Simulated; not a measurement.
The numbers below are computed, except where a source is named.
Neutral promethium, configuration [Xe] 4f5 6s2.

Level of theory: scalar-relativistic Kohn-Sham, B86b exchange with PBE correlation, spin-unpolarised, spherical densities, finite nucleus; Fermi nuclear charge, rms radius 4.962 fm (a radial shooting solver on a logarithmic mesh with Libxc functionals).

Energy parts (hartree):
part                       energy
total                 -10020.9058
kinetic                10687.1636
electron-nucleus      -24363.8161
Hartree                 3885.2974
exchange-correlation    -229.5506

Orbitals (lengths in bohr, moments of r in powers of bohr; r(max) is where P^2 peaks):
| orbital | occ. | eigenvalue (hartree) | r(max) | <r^4> |
|---|---|---|---|---|
| 1s | 2 | -1654.540 | 0.01479 | 1.417e-06 |
| 2s | 2 | -269.0125 | 0.08379 | 0.0002295 |
| 2p | 6 | -240.2476 | 0.06761 | 0.0001696 |
| 3s | 2 | -58.66470 | 0.2386 | 0.009079 |
| 3p | 6 | -49.63049 | 0.2338 | 0.009492 |
| 3d | 10 | -37.24510 | 0.1918 | 0.007710 |
| 4s | 2 | -11.66535 | 0.5519 | 0.2288 |
| 4p | 6 | -8.70075 | 0.5760 | 0.3006 |
| 4d | 10 | -4.51252 | 0.6024 | 0.4940 |
| 5s | 2 | -1.53885 | 1.290 | 8.122 |
| 5p | 6 | -0.83347 | 1.465 | 16.81 |
| 6s | 2 | -0.13088 | 3.731 | 739.6 |
| 4f | 5 | -0.07958 | 0.6365 | 11.70 |
| 5d | 0 | -0.06690 | 2.203 | 434.8 |
| 6p | 0 | -0.04498 | 4.988 | 3032 |

The highest occupied level is 4f at -2.165 eV. The density falls to 0.001 e/bohr^3 at r = 5.32 bohr. The electron density at the nucleus is 5.14e+05 e/bohr^3 (large components only).

Cost: the run behind this took 0.14 s of wall time on one thread of Arm Neoverse V2. The host was shared with other jobs, which can slow a run.
